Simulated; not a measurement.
Species: AlNH$_{5}$Cl, charge 0, singlet. AlNH5Cl (SMILES N.[AlH2][Cl]).
B3LYP-D3(BJ)/def2-TZVP minimum from the program:
```
N
H 1 1.0165
H 1 1.0168 2 108.22
H 1 1.0168 2 108.22 3 -116.08
Al 1 2.0508 2 113.39 3 121.96
H 5 1.5837 1 101.48 2 62.69
H 5 1.5837 6 121.09 1 111.09
Cl 5 2.1605 6 115.10 7 146.05
```
Charge 0, spin multiplicity 1.

Wanted: atomisation energy (electronic, to ground-state atoms), in kcal/mol. Open shells are spin-unrestricted; no spin-orbit coupling. CBS(X,Y): correlation extrapolated as X^-3, Hartree-Fock from the larger set. A bracket is a step between two methods taken in the basis named. Functionals run without relativity, which enters their misses. '+ core + X2C': CCSD(T) terms for core correlation (cc-pwCVTZ, 1s frozen past Ne) and scalar relativity (cc-pVTZ-DK). Where a partner has so few electrons that a lower coupled-cluster level is exact, that level stands in.

CCSD(T)/CBS(cc-pV(T+d)Z,cc-pV(Q+d)Z) + [CCSDT(Q) - CCSD(T)]/cc-pV(D+d)Z + core + X2C gives 579.6 kcal/mol.

### Question
What does PBE/def2-TZVPD give here, and how do the other levels compare?

### Answer
PBE gives 570.7 kcal/mol, 8.9 kcal/mol below it. Differences of the others: PBE0/def2-TZVPD -13.5; CCSD(T)/CBS(cc-pV(T+d)Z,cc-pV(Q+d)Z) + core + X2C -0.4 kcal/mol. Nearer than PBE: CCSD(T)/CBS(cc-pV(T+d)Z,cc-pV(Q+d)Z) + core + X2C.
